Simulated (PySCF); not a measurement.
Ranking problems on computed properties.

All species are isolated and taken at one optimised geometry, non-relativistic unless stated. Electronic properties by PySCF.

Dipoles, sizes and rotational constants follow the conformer. The torsions of the flexible species, by atom-mapped SMILES:
- `[CH3:1][CH2:2][CH2:3][CH2:4][P@H:5](=[O:6])[CH2:7][CH3:8]`: C1–C2–C3–C4 -179°, C2–C3–C4–P5 -62°, C3–C4–P5–O6 -43°, C4–P5–C7–C8 -176°
- `[CH3:1][SiH2:2][PH:3][SiH2:4][CH2:5][C:6]([F:7])([F:8])[F:9]`: C1–Si2–P3–Si4 -78°, Si2–P3–Si4–C5 -164°, P3–Si4–C5–C6 80°, Si4–C5–C6–F7 -62°
- `[CH2:1]=[CH:2][C@H:3]1[CH2:4][P@@H:5](=[O:6])[CH2:7]1`: C1–C2–C3–C4 123°
- `[CH2:1]=[CH:2][CH:3]([CH:4]=[CH2:5])[O:6][CH3:7]`: C1–C2–C3–C4 -112°, C2–C3–C4–C5 98°, C2–C3–O6–C7 -69°
- `[CH:1]#[C:2][C:3](=[O:4])[NH:5][CH2:6][CH2:7][CH:8]=[CH2:9]`: C2–C3–N5–C6 178°, C3–N5–C6–C7 -115°, N5–C6–C7–C8 66°, C6–C7–C8–C9 119°
- `[CH3:1][O:2][CH2:3][c:4]1[cH:5][cH:6][cH:7][n:8][cH:9]1`: C1–O2–C3–C4 -179°, O2–C3–C4–C5 -26°
- `[CH2:1]=[C:2]=[C:3]=[CH:4][C:5](=[O:6])[N:7]([CH3:8])[CH3:9]`: C3–C4–C5–O6 23°, C4–C5–N7–C8 -174°
- `[F:1][C:2]([F:3])=[C:4]([F:5])/[CH:6]=[CH:7]/[C@@H:8]1[CH2:9][SiH2:10]1`: C2–C4–C6–C7 -179°, C6–C7–C8–C9 -160°
- `[F:1][CH:2]([F:3])[C@@H:4]1[O:5][C@H:6]1/[CH:7]=[CH:8]\[CH2:9][Cl:10]`: F1–C2–C4–O5 -110°, O5–C6–C7–C8 180°, C7–C8–C9–Cl10 77°
- `[CH2:1]=[C:2]1[O:3][Si@@H:4]([NH2:5])[CH:6]=[CH:7][C@@H:8]1[OH:9]`: H–N5–Si4–O3 24°, H–N5–Si4–O3 -114°, H–O9–C8–C7 47°

The conformers of `C=NC[C@H]1OCC(=O)[SiH2]1` aren't listed.

(1) Rank by smallest rotational constant, highest first (GFN2-xTB).
A. `C[SiH2]P[SiH2]CC(F)(F)F`
B. `C=CC(C=C)OC`
C. `C#CC(=O)NCCC=C`
D. `C1[C@H](C=C)C[P@@H]1=O`
E. `CCCC[P@H](=O)CC`
F. `C#C[C]1C(=O)[C@@H](C)[S@@]1=O` [radical]

(2) Rank by HOMO energy, lowest first (PBE0/pcSseg-1 at GFN2-xTB geometries).
A. `C=C[C@H]1C[P@@H](=O)C1`
B. `C=NC[C@H]1OCC(=O)[SiH2]1`
C. `C#CC(=O)NCCC=C`
D. `C(=C=C=C)C(N(C)C)=O`
E. `C1(=C)[C@H](C=C[Si@H](N)O1)O`
F. `FC(F)=C(F)/C=C/[C@@H]1C[SiH2]1`
G. `FC(F)[C@@H]1O[C@H]1/C=C\CCl`
H. `c1ccc(cn1)COC`

(3) Rank by dipole moment, highest first (PBE0/pcSseg-1 at GFN2-xTB geometries).
A. `FC(F)[C@@H]1O[C@H]1/C=C\CCl`
B. `FC(F)=C(F)/C=C/[C@@H]1C[SiH2]1`
C. `CCCC[P@H](=O)CC`
D. `C[SiH2]P[SiH2]CC(F)(F)F`
E. `N[Si@@H]1OC(=C)[C@@H](O)C=C1`

(4) Give the two extremes of that set in atomic units.

(5) Rank by HOMO–LUMO gap, lowest first (PBE0/pcSseg-1 at GFN2-xTB geometries).
A. `FC(F)[C@@H]1O[C@H]1/C=C\CCl`
B. `C=CC(C=C)OC`
C. `FC(F)=C(F)/C=C/[C@@H]1C[SiH2]1`
D. `C=C[C@H]1C[P@@H](=O)C1`
E. `C[SiH2]P[SiH2]CC(F)(F)F`
F. `CCCC[P@H](=O)CC`
G. `C#CC(=O)NCCC=C`
H. `C=C=C=CC(=O)N(C)C`

(6) Give the two extremes of that set in kcal/mol.

Results:

(1) B (1.425 GHz), D (1.084 GHz), F (0.844 GHz), C (0.788 GHz), E (0.702 GHz), A (0.383 GHz).

(2) G (-7.76 eV), A (-7.53 eV), C (-7.37 eV), H (-7.25 eV), D (-6.88 eV), E (-6.58 eV), B (-6.31 eV), F (-5.92 eV).

(3) C (3.66 D), B (3.28 D), D (2.50 D), A (1.99 D), E (1.72 D).

(4) `C=C1O[Si@@H](N)C=C[C@@H]1O`: 0.68 au; `CCCC[P@H](=O)CC`: 1.44 au.

(5) H (4.75 eV), C (4.95 eV), G (6.51 eV), A (6.65 eV), B (6.96 eV), E (7.30 eV), D (7.47 eV), F (8.72 eV).

(6) `C=C=C=CC(=O)N(C)C`: 110 kcal/mol; `CCCC[P@H](=O)CC`: 201 kcal/mol.

Run times: 12 timed runs behind this (inputs of 14 to 23 atoms) took 17 s to 2.5 min of wall time each (median 59 s), on one thread of various AMD EPYC, Arm Neoverse and Intel Xeon processors (where recorded). Some hosts were shared with other jobs.
